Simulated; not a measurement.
Reactions of C₂H₅FSi (`C=C(F)[SiH3]`).

Gas-phase electronic energies from the program, PBE0-D4/def2-TZVP geometries. CBS: MP2 limit from def2 TZ/QZ plus the TZ coupled-cluster correction, frozen cores. This one scheme is used for every species. Functionals use def2-TZVPP. def2 core potentials past Kr. For In, Sn outer-core shells are correlated without core-valence functions, which leaves a few kJ/mol of doubt a bond. Each species was taken in one conformer, which may not be the lowest.

```csv
reaction,HF/CBS(def2) (kcal/mol),PBE0-D4 (kcal/mol)
`C=C(F)[SiH3]` + `[OH][In]([OH])[OH]` → `[OH][In]([OH])[O][SiH3]` + `C=CF`,-31.1,-23.2
`C=C(F)[SiH3]` + `N[SiH3]` → `C=C(F)N[SiH3]` + SiH₄,1.9,1.3
`C=C(F)[SiH3]` + `C[NH][AlH][F]` → `C[N]([SiH3])[AlH][F]` + `C=CF`,-13.9,-12.3
`C=C(F)[SiH3]` + `O=[CH][SnH3]` → `O=[C]([SiH3])[SnH3]` + `C=CF`,3.7,1.1
`C=C(F)[SiH3]` + `SS` → `C=C([SiH3])SS` + H–F,-4.4,-13.6
`C=C(F)[SiH3]` + `C=C[SiH2]O` → `O[SiH2]/C=C/[SiH3]` + `C=CF`,-1.2,-1.7
`C=C(F)[SiH3]` + `CC#CC` → `CC#CC[SiH3]` + `C=CF`,-0.1,-0.7
`C=C(F)[SiH3]` + `O[Si]1(O)CO1` → `O[Si]1(O[SiH3])CO1` + `C=CF`,-31.7,-24.1
`C=C(F)[SiH3]` + `BO` → `BOC(=C)[SiH3]` + H–F,2.9,-1.2
`C=C(F)[SiH3]` + `C=N` → `C=NC(=C)F` + SiH₄,0.7,-1.1
```

Task: Give the CCSD(T)/CBS values in the same order. (An estimate is asked.)

Result: Computed: -25.6, 4.2, -13.3, 1.6, -15.2, -1.2, -0.4, -26.0, -2.5, 1.6 kcal/mol.

Largest T1 diagnostic: 0.017, for `[OH][In]([OH])[OH]`.

Wall-clock times of runs on species here (2 to 13 atoms): PBE0-D4/def2-TZVPP single point (24 runs), 0.15 to 5.5 s each on 2 to 4 threads, plus one NVIDIA H100 GPU for one of the runs; PBE0-D4/def2-TZVP vibrational analysis (19 runs), 1.2 s to 4.6 min each on 2 to 4 threads. They ran on various AMD EPYC, Arm Neoverse and Intel Xeon processors (where recorded). Some hosts and some GPUs were shared with other jobs. The program was a development build.
